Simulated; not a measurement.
Reaction (ligand exchange at the In–N bond): `[NH2][InH2]` + dimethylamine → `C[N](C)[InH2]` + NH₃

Program: an electronic-structure code. Geometries: PBE0-D4/def2-TZVP. ΔE: electronic, gas phase. CCSD(T)/CBS adds triple-zeta CCSD(T) − MP2 to the extrapolated MP2 energy (def2 sets, frozen cores). This one scheme is used for every species. DFT in def2-TZVPP. def2 core potentials past Kr. For In outer-core shells are correlated without core-valence functions, which leaves a few kJ/mol of doubt a bond.

CCSD(T)/CBS gives -4.8 kJ/mol.

(1) Another level gave -4.3 kJ/mol. Which?
A. BHLYP/def2-TZVPP
B. PBE0/def2-TZVPP
C. CCSD(T)/def2-TZVPP
D. PBE0-D4/def2-TZVPP

Largest T1 diagnostic among the species: 0.017.

## Answers

(1) C. CCSD(T)/def2-TZVPP -4.3, BHLYP 10.1, PBE0-D4 0.3, PBE0 4.6 kJ/mol.

The D4 term adds −7.6 kJ/mol with B3LYP and −4.3 kJ/mol with PBE0; it sums over pairs of atoms, weighted by their polarisabilities, and B3LYP, whose exchange is more repulsive, gets the larger term. Leaving LDA and LC-ωPBE aside and taking each functional with its dispersion term where it has one, the values, not all of them listed here, spread over 9.1 kJ/mol, from revPBE-D4 to ωB97X-V. LDA lies −5.4 kJ/mol from PBE without D4.

B3LYP here is the variant with VWN-RPA as its local correlation; programs differ in this.

CCSD(T)/CBS has its own doubt, a few kJ/mol and more with outer-core shells, so smaller differences from it don't rank the levels.

Wall times of runs on species here (4 to 12 atoms): revPBE-D4/def2-TZVPP single point (4 runs), 0.56 to 1.9 s each; LC-wPBE/def2-TZVPP single point (2 runs), 0.75 to 2.3 s each; PBE0-D4/def2-TZVP relaxation (4 runs), 2.4 to 21 s each; PBE0-D4/def2-TZVP vibrational analysis (4 runs), 7.5 s to 2.3 min each. They ran on 2 to 4 threads of AMD EPYC 7R13 (where recorded). Some hosts were shared with other jobs. The program was a development build.
